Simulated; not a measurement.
Geometry (Å), basis def2-TZVPD:
```xyz
4

Si    -1.75971     0.01797    -0.00365
I      0.55885    -0.00571     0.00116
H     -2.47848     1.29881    -0.00644
H     -2.50449    -1.24791    -0.00390
```

Output of a run of the program:

```
WARN dft: RAYON_NUM_THREADS=1 ignored (pool sized by the plan → 1); use --threads N
Functional definition: BHLYP
integrals: 0.04 GiB planned
909 factors; their error is unknown
mean field: 0.40 GiB planned
mean field evaluation 1: about -16001.0641 eV, gradient 1.6e1 eV
mean field evaluation 2: about -16001.3243 eV, gradient 1.3e1 eV
mean field evaluation 4: about -16001.6170 eV, gradient 1.2e0 eV
mean field evaluation 8: about -16002.1068 eV, gradient 1.3e0 eV
mean field evaluation 16: about -16002.1081 eV, gradient 4.1e-5 eV
mean field -16002.10811126 eV, -588.0666264702 hartree, gradient 4.1e-5 eV, S^2 0.000000; 0 other end points of the search recorded, 0 dependent functions left out
the calculation of the forces begins
reference -16002.10825100 eV, -588.0666316056 hartree; 20, 20 occupied and 100, 100 virtual orbitals, 909 factors
Total energy: -16002.10825100 eV, -588.0666316056 hartree
Atom 0 at    -1.759705     0.017973    -0.003652 Å, force     0.078081    -0.000797     0.000162 eV/Å
Atom 1 at     0.558846    -0.005708     0.001160 Å, force    -0.265772     0.002715    -0.000552 eV/Å
Atom 2 at    -2.478477     1.298809    -0.006439 Å, force     0.091893    -0.192035     0.000385 eV/Å
Atom 3 at    -2.504493    -1.247914    -0.003902 Å, force     0.095797     0.190118     0.000004 eV/Å
Dipole moment:    -1.102316     0.011259    -0.002288 e Å
```

**Question.** Write an input that produces this run.

**Answer.** Several could match; the one computed here: 
Input:
```yaml
crystal:
  periodic: [false, false, false]
  atoms:
    - {symbol: Si, position_ang: [-1.75970509, 0.01797307, -0.00365181]}
    - {symbol: I, position_ang: [0.55884607, -0.00570788, 0.00115974]}
    - {symbol: H, position_ang: [-2.47847676, 1.29880875, -0.00643869]}
    - {symbol: H, position_ang: [-2.50449345, -1.24791426, -0.00390218]}
basis:
  gaussian:
    orbitals: def2-TZVPD
hamiltonian:
  xc: {name: BHLYP}
total_charge: 1
output: {forces: true}
```
